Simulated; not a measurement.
Total energies of C$_{2}$H$_{4}$FNO$_{2}$Si, SMILES `CO[SiH](F)N=C=O`.

```json
{"atom": "C1", "x (Å)": "-0.3131", "y (Å)": "-1.4347", "z (Å)": "-1.1851"}
{"atom": "O2", "x (Å)": "-0.0191", "y (Å)": "-1.3373", "z (Å)": "0.1947"}
{"atom": "Si3", "x (Å)": "0.6041", "y (Å)": "-0.0716", "z (Å)": "0.9696"}
{"atom": "F4", "x (Å)": "2.1143", "y (Å)": "0.1738", "z (Å)": "0.5400"}
{"atom": "N5", "x (Å)": "-0.2473", "y (Å)": "1.3413", "z (Å)": "0.5567"}
{"atom": "C6", "x (Å)": "-0.5767", "y (Å)": "2.4906", "z (Å)": "0.5809"}
{"atom": "O7", "x (Å)": "-0.9295", "y (Å)": "3.5975", "z (Å)": "0.5747"}
{"atom": "H8", "x (Å)": "-0.8883", "y (Å)": "-0.5699", "z (Å)": "-1.5286"}
{"atom": "H9", "x (Å)": "-0.9057", "y (Å)": "-2.3365", "z (Å)": "-1.3392"}
{"atom": "H10", "x (Å)": "0.6056", "y (Å)": "-1.5095", "z (Å)": "-1.7728"}
{"atom": "H11", "x (Å)": "0.5557", "y (Å)": "-0.3437", "z (Å)": "2.4090"}
```

Total charge 0; spin multiplicity 1. Geometry: relaxed with PBE0-D4/def2-TZVP. It is one conformer, not always the lowest. Basis def2-TZVPP, the Gaussian-basis code of the program.

RPA on PBE orbitals: Hartree–Fock energy of these orbitals -670.87720 Eh, correlation -2.05891 Eh (frozen core).

```
             functional  energy without D4 (Eh)  D4 term (kJ/mol)
            LDA (SPW92)              -669.47489                 –
                    PBE              -672.92473             -23.6
                 revPBE              -673.30154             -73.2
                   BLYP              -673.42043             -51.7
                 r2SCAN              -673.27955              -6.1
                 B97M-V              -673.32979                 –
                   PBE0              -672.95435             -20.0
                  B3LYP              -673.51371             -37.7
                r2SCANh              -673.25441              -6.4
                r2SCAN0              -673.21845              -7.1
HSE06 (plane-wave form)              -672.93052             -18.6
                  BHLYP              -673.30665             -28.0
              CAM-B3LYP              -673.36801             -20.2
                LC-ωPBE              -673.16008                 –
                ωB97X-V              -673.31714                 –
                ωB97M-V              -673.36142                 –
                 B2PLYP              -673.12217                 –
               PBE-QIDH              -672.81971                 –
```

B3LYP takes the VWN-RPA correlation (the form of Gaussian; ORCA's B3LYP/G). HSE06 is the plane-wave form, built on full-range PBE exchange. The double hybrids freeze the cores in their second-order part.

LC-ωPBE has ω = 0.4 bohr⁻¹.

Wall-clock times of runs on this molecule (11 atoms): LC-wPBE/def2-TZVPP single point, 5.5 s; wB97X-V/def2-TZVPP single point, 11 s; B97M-V/def2-TZVPP single point, 12 s; wB97M-V/def2-TZVPP single point, 31 s; PBE0-D4/def2-TZVP vibrational analysis, 68 s; PBE0-D4/def2-TZVP relaxation, 76 s. They ran on one NVIDIA H100 GPU, with 2 threads of AMD EPYC 7R13. The hosts and some GPUs were shared, and the program was a development build.
